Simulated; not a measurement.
The numbers below are computed, except where a source is named.
Pb2+, 80 electrons, occupied as [Hg] (the NIST ground configuration).

Code: a radial shooting solver on a logarithmic mesh with Libxc functionals. Model: scalar-relativistic Kohn-Sham, LDA (Slater exchange, VWN5 correlation), spin-polarised, spherical densities, finite nucleus; Fermi nuclear charge, rms radius 5.5012 fm.

Energy parts (hartree):
| part | energy |
|---|---|
| total | -20864.1460 |
| kinetic | 23558.2752 |
| electron-nucleus | -52036.1726 |
| Hartree | 7988.4967 |
| exchange-correlation | -374.7453 |

Orbitals (lengths in bohr, moments of r in powers of bohr):
orbital,occ.,eigenvalue (hartree),<1/r>
1s,2,-3234.750,101.2
2s,2,-579.1908,23.77
2p,6,-497.3367,20.90
3s,2,-139.4999,8.810
3p,6,-116.0166,7.976
3d,10,-91.95759,7.487
4s,2,-32.03423,3.797
4p,6,-24.33175,3.413
4d,10,-15.39477,3.069
4f,14,-5.52029,2.676
5s,2,-5.92481,1.601
5p,6,-3.78091,1.369
5d,10,-1.39971,1.014
6s,2,-1.02396,0.5881

The highest occupied level is 6s at -27.863 eV. The density falls to 0.001 e/bohr^3 at r = 3.67 bohr. For comparison, the ionisation energy in NIST's Atomic Spectra Database is 31.937 eV (measured). In exact Kohn-Sham theory the highest level is minus the ionisation energy, but local and semilocal functionals leave it too shallow, through self-interaction and a potential that decays too fast; potentials with the right tail come closer. Summed over all electrons, <r^2> = 45.74 bohr^2, which gives a Langevin (diamagnetic) susceptibility term of -36.2 x 10^-6 cm^3/mol.

Beside tabulated values, note that scalar-relativistic runs lack spin-orbit coupling.

Cost: the run behind this took 0.26 s on one thread (processor not recorded).
